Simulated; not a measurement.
Calculated with an electronic-structure code (gas phase, PBE0-D4/def2-TZVP geometries, no zero-point term in ΔE). CBS: MP2 limit from def2 TZ/QZ plus the TZ coupled-cluster correction, frozen cores. This one scheme is used for every species. Functionals use def2-TZVPP. B3LYP here is the variant with VWN-RPA as its local correlation; programs differ in this. HSE06 is defined as in plane-wave codes. For Ga outer-core shells are correlated without core-valence functions, which leaves a few kJ/mol of doubt a bond. Scalar relativity is left out up to krypton. One conformer a species, not always the lowest.

Consider the formal exchange of groups at a Ga–C bond: `N=C=[CH][GaH2]` + `BC` → `C[BH][GaH2]` + `C=C=N`.

| level | ΔE (kJ/mol) | difference from CCSD(T)/CBS |
| --- | --- | --- |
| LDA (SPW92) | 47.8 | -7.7 |
| BLYP-D4 | 52.3 | -3.2 |
| HSE06-D4 | 50.8 | -4.7 |
| B2PLYP | 59.6 | 4.1 |
| B3LYP | 52.8 | -2.7 |
| BHLYP | 57.0 | 1.5 |
| MP2/def2-SVP | 69.5 | 14.0 |
| SCS-MP2/def2-TZVPP | 65.5 | 10.0 |
| HF/def2-QZVPP | 62.7 | 7.2 |
| HF/CBS(def2) | 62.8 | 7.3 |
| CCSD(T)/CBS | 55.5 | 0 |

Largest T1 diagnostic among the species: 0.015.

From BLYP to BHLYP (50 % exact exchange), in def2-TZVPP and without D4, ΔE moves by +6.5 kJ/mol. Leaving LDA and LC-ωPBE aside and taking each functional with its dispersion term where it has one, the values, not all of them listed here, spread over 12.2 kJ/mol, from PBE-D4 to B2PLYP.

CCSD(T)/CBS has its own doubt, a few kJ/mol and more with outer-core shells, so smaller differences from it don't rank the levels.

Wall-clock times of runs on species here (6 to 9 atoms): PBE0-D4/def2-TZVPP single point (4 runs), 0.6 to 3.4 s each; PBE0-D4/def2-TZVP vibrational analysis (4 runs), 15 s to 2.3 min each. They ran on 2 to 4 threads of various AMD EPYC and Arm Neoverse processors (where recorded). Some hosts were shared, so the times are rough. The program was a development build.
